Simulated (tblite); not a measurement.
Species: C4H7ClN2Si.
Atom-mapped SMILES: `[H]/[N:8]=[CH:7]\[CH2:6][Si@@H:4]([CH2:3][C:2]#[N:1])[Cl:5]` (hydrogens: H9, H10 on C3; H11 on Si4; H12, H13 on C6; H14 on C7; H15 on N8)

Structure optimised with GFN2-xTB, isolated species.

Question: What internal coordinates does the optimisation give?

Answer: 
```tsv
bond	length (bohr)	order
N1≡C2	2.162	triple
C2–C3	2.702	single
C3–Si4	3.633	single
Si4–Cl5	3.815	single
Si4–C6	3.616	single
C6–C7	2.830	single
C7=N8	2.366	double
C3–H9	2.062	single
C3–H10	2.066	single
Si4–H11	2.762	single
C6–H12	2.063	single
C6–H13	2.059	single
C7–H14	2.054	single
N8–H15	1.929	single
```

Orders are formal, as drawn. A selection of angles:
```tsv
angle	degrees
N1–C2–C3	177.9
C2–C3–Si4	110.4
C2–C3–H9	108.8
C2–C3–H10	108.2
Si4–C3–H9	111.1
Si4–C3–H10	110.1
H9–C3–H10	108.0
C3–Si4–Cl5	107.4
C3–Si4–C6	107.4
C3–Si4–H11	110.3
Cl5–Si4–C6	110.8
Cl5–Si4–H11	110.2
C6–Si4–H11	110.7
Si4–C6–C7	110.4
Si4–C6–H12	108.6
Si4–C6–H13	109.9
C7–C6–H12	109.7
C7–C6–H13	109.8
H12–C6–H13	108.4
C6–C7–N8	127.9
C6–C7–H14	115.7
N8–C7–H14	116.3
C7–N8–H15	115.3
```

Dihedral angles: C2–C3–Si4–Cl5 -172° (antiperiplanar); C3–Si4–C6–C7 -54° (synclinal); Si4–C6–C7–N8 95° (anticlinal); H15–N8–C7–C6 2° (synperiplanar).

Of the pairs four or more bonds apart, H12···H15 is among the closest relative to their van der Waals radii: 2.41 Å, 100 % of the sum of Bondi's values. N8 (imine nitrogen) is bent (angle 115.3°). Si4 (chlorine-bound silicon) is tetrahedral (angles from 107.4° to 110.8°). The 2 C–N bonds span 1.144 Å (N1≡C2, drawn triple) to 1.252 Å (C7=N8, drawn double), a spread of 0.108 Å. The C–C distances run from 1.430 Å (C2–C3, drawn single) to 1.497 Å (C6–C7, drawn single), a spread of 0.067 Å.

Point group: C1 (no symmetry element, even within 0.4 Å). Its GFN2-xTB frequencies are all real (lowest 38 cm⁻¹). The numbers are those of one conformer.

On one thread of an Arm Neoverse V1, no GPU (shared host), this took 0.67 s. This is the geometry optimisation.

All values are computed, not measured.
